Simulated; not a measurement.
The numbers below are computed, except where a source is named.
O III, configuration [He] 2s2 2p2.

Level of theory: Dirac Kohn-Sham, PBEsol, spin-unpolarised, spherical densities, point nucleus; open shells fill j = l - 1/2 first (a radial shooting solver on a logarithmic mesh with Libxc functionals).

Energy parts (hartree):
total: -72.91994
kinetic: 72.85905
electron-nucleus: -165.46912
Hartree: 26.71683
exchange-correlation: -7.02670

Orbitals (lengths in bohr, moments of r in powers of bohr; r(max) is where P^2 peaks):
| orbital | occ. | eigenvalue (hartree) | <r> | r(max) | <r^4> |
|---|---|---|---|---|---|
| 1s1/2 | 2 | -20.42145 | 0.1997 | 0.1294 | 0.007601 |
| 2s1/2 | 2 | -2.13583 | 1.030 | 0.8333 | 2.887 |
| 2p1/2 | 2 | -1.58507 | 1.002 | 0.7426 | 3.346 |
| 2p3/2 | 0 | -1.58315 | 1.003 | 0.7435 | 3.358 |

The highest occupied level is 2p1/2 at -43.132 eV. For comparison, the ionisation energy in NIST's Atomic Spectra Database is 54.936 eV (semi-empirical). In exact Kohn-Sham theory the highest level is minus the ionisation energy, but local and semilocal functionals leave it too shallow, through self-interaction and a potential that decays too fast; potentials with the right tail come closer. Summed over all electrons, <r^2> = 5.138 bohr^2, which gives a Langevin (diamagnetic) susceptibility term of -4.07 x 10^-6 cm^3/mol. The density falls to 0.001 e/bohr^3 at r = 2.58 bohr.

Beside tabulated values, note that spin-unpolarised runs miss the spin-polarisation part of the exchange energy of open shells.

Run time: the calculation behind this needed 0.04 s (wall time) on one thread (processor not recorded).
